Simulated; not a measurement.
Computed with an electronic-structure code on PBE0-D4/def2-TZVP structures; ΔE is electronic, products minus reactants. CCSD(T)/CBS adds triple-zeta CCSD(T) − MP2 to the extrapolated MP2 energy (def2 sets, frozen cores). DFT in def2-TZVPP. B3LYP here is the variant with VWN-RPA as its local correlation; programs differ in this. One conformer a species, not always the lowest.

Reaction (formal exchange of groups at a C–O bond): `F[SiH2]OC[SiH3]` + `[NH2][AlH][Cl]` → `[NH2][Al]([Cl])[CH2][SiH3]` + `O[SiH2]F`

`F[SiH2]OC[SiH3]`:

```xyz
12

F     2.276   -1.989   -0.639
Si    1.688   -0.631   -1.238
O     0.184   -0.357   -0.684
C    -0.120   -0.019    0.666
Si   -1.852    0.737    0.737
H     1.583   -0.775   -2.702
H     2.608    0.445   -0.796
H    -0.073   -0.913    1.298
H     0.613    0.694    1.067
H    -1.895    1.971   -0.087
H    -2.850   -0.237    0.227
H    -2.163    1.074    2.152
```

`[NH2][AlH][Cl]`:

Cartesian coordinates in Å:
```
N -0.451 -0.597 0.649
Al 0.407 0.537 -0.381
Cl 0.215 0.298 -2.457
H -0.431 -0.577 1.656
H -1.028 -1.354 0.320
H 1.288 1.693 0.213
```

`[NH2][Al]([Cl])[CH2][SiH3]`:

```xyz
12

N    -0.315    1.725    1.373
Al   -1.214    0.585    0.382
Cl   -3.260    0.363    0.807
C    -0.365   -0.432   -1.032
Si    1.257   -1.205   -0.535
H    -0.710    2.279    2.114
H     0.673    1.899    1.286
H    -0.181    0.242   -1.878
H    -1.054   -1.207   -1.383
H     1.061   -2.131    0.614
H     1.893   -1.971   -1.642
H     2.215   -0.147   -0.105
```

`O[SiH2]F`:

Cartesian coordinates in Å:
```
O 0.847 -0.767 -0.560
Si -0.099 0.264 0.275
F -1.357 -0.494 0.899
H 0.537 -1.107 -1.400
H 0.725 0.779 1.384
H -0.654 1.325 -0.597
```

CCSD(T)/CBS gives -131.3 kJ/mol.

Task: Another level gave -125.6 kJ/mol. Which?
A. B3LYP-D4/def2-TZVPP
B. HF/def2-TZVPP
C. PBE-D4/def2-TZVPP
D. r2SCAN/def2-TZVPP

Result: C. PBE-D4 -125.6, HF/def2-TZVPP -110.9, B3LYP-D4 -119.6, r2SCAN -130.8 kJ/mol.

Largest T1 diagnostic among the species: 0.012.

From PBE to PBE0 (25 % exact exchange), in def2-TZVPP and without D4, ΔE moves by −3.9 kJ/mol. In def2-TZVPP, CCSD(T) changes the Hartree–Fock value by −17.4 kJ/mol (the triples alone add −1.8 kJ/mol) and MP2 changes it by −26.8 kJ/mol.

CCSD(T)/CBS has its own doubt, a few kJ/mol and more with outer-core shells, so smaller differences from it don't rank the levels.

Wall times of runs on species here (6 to 12 atoms): PBE-D4/def2-TZVPP single point (4 runs), 0.9 to 3.6 s each on 2 to 4 threads; PBE0-D4/def2-TZVPP single point (4 runs), 1.1 to 4.8 s each on 2 to 4 threads; B3LYP-D4/def2-TZVPP single point (4 runs), 2.2 to 8 s each on 2 to 4 threads; PBE0-D4/def2-TZVP vibrational analysis (2 runs), 23 to 38 s each on 2 threads; PBE0-D4/def2-TZVP relaxation (4 runs), 12 s to 2.1 min each on 2 to 4 threads; CCSD(T)/def2-TZVPP single point (4 runs), 6 s to 4.2 min each on 2 to 4 threads. The processor was Arm Neoverse V1 (where recorded). Some hosts were shared, so the times are rough. The program was a development build.
